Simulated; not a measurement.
Species: Am XLIII. Configuration: [Kr] 4d10 4f7 (the NIST ground configuration). Calculated with a radial shooting solver on a logarithmic mesh with Libxc functionals: Dirac Kohn-Sham, BLYP, spin-unpolarised, spherical densities, finite nucleus; open shells fill j = l - 1/2 first; Fermi nuclear charge, rms radius 5.9048 fm.

Normalised radial functions P(r) = r R(r) (large component), r in bohr:

r	4p3/2	4d5/2
0.0006734	0.0036	0.0000
0.0007593	0.0045	0.0000
0.0008561	0.0056	0.0000
0.0009653	0.0069	0.0000
0.001088	0.0086	0.0001
0.001227	0.0107	0.0001
0.001384	0.0133	0.0001
0.00156	0.0166	0.0001
0.001759	0.0206	0.0002
0.001983	0.0255	0.0003
0.002236	0.0315	0.0004
0.002521	0.0389	0.0006
0.002842	0.0480	0.0008
0.003205	0.0590	0.0011
0.003642	0.0734	0.0016
0.004107	0.0899	0.0023
0.00463	0.1097	0.0032
0.005221	0.1334	0.0045
0.005886	0.1616	0.0062
0.006637	0.1950	0.0086
0.007483	0.2341	0.0119
0.008437	0.2794	0.0164
0.009513	0.3314	0.0225
0.01073	0.3901	0.0308
0.01209	0.4553	0.0419
0.01363	0.5261	0.0568
0.01537	0.6012	0.0764
0.01733	0.6778	0.1021
0.01954	0.7523	0.1354
0.02204	0.8194	0.1781
0.02484	0.8726	0.2321
0.02801	0.9036	0.2990
0.03158	0.9032	0.3805
0.03561	0.8613	0.4774
0.04015	0.7686	0.5895
0.04527	0.6179	0.7147
0.05104	0.4063	0.8483
0.05755	0.1373	0.9825
0.06489	-0.1760	1.1055
0.07316	-0.5103	1.2015
0.08249	-0.8306	1.2514
0.093	-1.0932	1.2341
0.1049	-1.2498	1.1293
0.1182	-1.2561	0.9221
0.1333	-1.0817	0.6068
0.1503	-0.7210	0.1928
0.1708	-0.1622	-0.3272
0.1926	0.4591	-0.8409
0.2172	1.0839	-1.3211
0.2448	1.6141	-1.7067
0.2761	1.9649	-1.9459
0.3113	2.0876	-2.0090
0.3509	1.9827	-1.8974
0.3957	1.6979	-1.6437
0.4461	1.3124	-1.3034
0.503	0.9123	-0.9413
0.5672	0.5663	-0.6142
0.6395	0.3109	-0.3586
0.721	0.1492	-0.1853
0.8129	0.0618	-0.0837
0.9166	0.0218	-0.0326
1.033	0.0064	-0.0107

4p3/2: eigenvalue -2639.4 eV, 2 radial nodes at r = 0.0608, 0.176 bohr, <r> = 0.322 bohr, 90 % of the charge inside 0.462 bohr. 4d5/2: eigenvalue -2317.8 eV, 1 radial node at r = 0.158 bohr, <r> = 0.321 bohr, 90 % of the charge inside 0.470 bohr.

Run time: the run behind this took 0.12 s of wall time on one thread (processor not recorded).
